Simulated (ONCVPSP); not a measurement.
How hard is this berkelium (Bk) ONCV potential?

Bk, optimised norm-conserving Vanderbilt (ONCV), made with ONCVPSP 4.0.1 (BLYP, scalar-relativistic). Core [Xe] 4f14 5d10, reference 5f8.5 6s2 6p6 6d0.5 7s2. Waves: 6s+7s: rc 2.40 bohr, ncon 4, nbas 8, qcut 4.2 1/bohr, 2 projectors; 6p: rc 2.25 bohr, ncon 3, nbas 6, qcut 7.5 1/bohr, 2 projectors, debl 2.2 Ha; 6d: rc 3.50 bohr, ncon 4, nbas 9, qcut 4.1 1/bohr, 2 projectors, debl 1.4 Ha; 5f: rc 1.15 bohr, ncon 4, nbas 7, qcut 10.3 1/bohr, local. Local part: the f channel. Core correction: Teter function fitted to the true core (icmod 2), fcfact 0.4.

Problem. For each optimised wave give the share of its norm inside rc, the residual kinetic energy above qcut (Ha) and the cutoffs (Ha) for errors of 10, 1, 0.1 and 0.01 mHa per electron.

Solution.

```
         wave  norm inside rc  residual KE  10 mHa  1 mHa  0.1 mHa  0.01 mHa
           6s           0.983      4.9e-05     2.9    4.3      8.0      27.5
           7s           0.111      1.4e-04     2.5    6.3      9.7      35.7
           6p           0.852      6.7e-08    10.1   14.4     17.6      20.0
p projector 2           0.117      1.3e-08    10.3   15.4     19.1      22.0
           6d           0.599      4.9e-07     3.7    5.2      6.4       7.2
d projector 2           0.208      7.2e-06     4.8    6.2      7.2       8.7
           5f           0.547      7.2e-03    51.4  126.7    155.0     206.4
```

The occupied waves need 127 Ha and 155 Ha for 1 and 0.1 mHa. Note: ghosts flagged at negative energy: s at -280.2 eV, p at -74.9 eV; no localised positive-energy state flagged. A true bound ghost makes a file unfit for plane-wave use. 1 of 4 tests not solved or not reliable.

Run time: the ONCVPSP run behind this needed 9.7 s of wall time on one thread (processor not recorded).
